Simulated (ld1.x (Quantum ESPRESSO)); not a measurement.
# Logarithmic derivatives: Tc (Z = 43), PAW

| Item | Value |
| --- | --- |
| Element | technetium |
| Generator | ld1.x (Quantum ESPRESSO) 7.5 |
| Type | PAW |
| Functional | revPBE |
| Relativity | scalar-relativistic |
| Frozen core | [Ar] 3d10 |
| Valence charge | 15 |
| Reference configuration | 4s2 4p6 4d5 5s1 5p0 (charge +1) |
| Partial waves | 4s (bound): rcut 1.80, rcutus 2.15 bohr; 5s (bound): rcut 1.80, rcutus 2.15 bohr; 4p (bound): rcut 1.55, rcutus 1.75 bohr; 5p (bound, empty): rcut 1.55, rcutus 1.75 bohr; 4d (bound): rcut 1.90, rcutus 2.10 bohr; 4d channel at -0.25 Ry: rcut 1.90, rcutus 2.10 bohr |
| Local potential | all-electron potential smoothed inside 2.15 bohr (lloc = -1) |
| Core correction | Bessel-smoothed model core, default radius (core density twice the valence density) |
| Augmentation charge | BESSEL, radius 1.45 bohr |

The phase is arctan(r·u′/u) with u = r·R(r), unwrapped; energies in Ry, scanned from -8 to 5 Ry. A pole is an energy at which the radial function vanishes at the test radius. The pseudo phase is shifted by a multiple of π to meet the all-electron one at the reference energy, and phase errors are pseudo minus all-electron; the curves can meet again beyond the range given. Levels narrower than the energy grid can be missing from the lists of poles.

```csv
channel,radius (bohr),reference energy (Ry),"poles, all-electron","poles, pseudo",unbroken range about the reference energy with phases within 0.05 rad,phase error 1 Ry above the reference energy (rad)
s,2.36,-0.83,"-5.88, 3.20","-5.87, -5.60, 3.20",above -5.4,-0.004
p,2.36,-0.50,"-3.72, 4.67","-3.72, 4.52",the whole range,-0.002
d,2.36,-1.03,-0.39,-0.39,the whole range,-0.000
```

The ghost test of this file was not conclusive. Its overlap operator is not positive definite in a basis up to 400 Ry (lowest eigenvalue s -0.22), so the file is unfit for use: the generalised eigenproblem breaks down once the basis is large enough, and its test numbers describe a broken file.

Phases in the p channel:

```tsv
E (Ry)	all-electron	pseudo
-8.00	1.401	1.401
-7.52	1.394	1.394
-7.04	1.385	1.385
-6.56	1.374	1.374
-6.08	1.361	1.361
-5.60	1.342	1.342
-5.12	1.314	1.314
-4.64	1.255	1.255
-4.16	0.894	0.894
-3.68	-1.601	-1.601
-3.20	-1.737	-1.737
-2.72	-1.791	-1.791
-2.24	-1.836	-1.836
-1.76	-1.885	-1.885
-1.28	-1.949	-1.949
-0.80	-2.045	-2.045
-0.32	-2.209	-2.209
0.16	-2.538	-2.538
0.64	-3.200	-3.203
1.12	-3.895	-3.899
1.60	-4.251	-4.255
2.08	-4.425	-4.429
2.56	-4.525	-4.529
3.04	-4.590	-4.594
3.52	-4.636	-4.642
4.00	-4.672	-4.679
4.48	-4.702	-4.710
4.96	-4.728	-4.738
```

Cost: the calculation behind this took 6.5 s of wall time on one thread (processor not recorded).
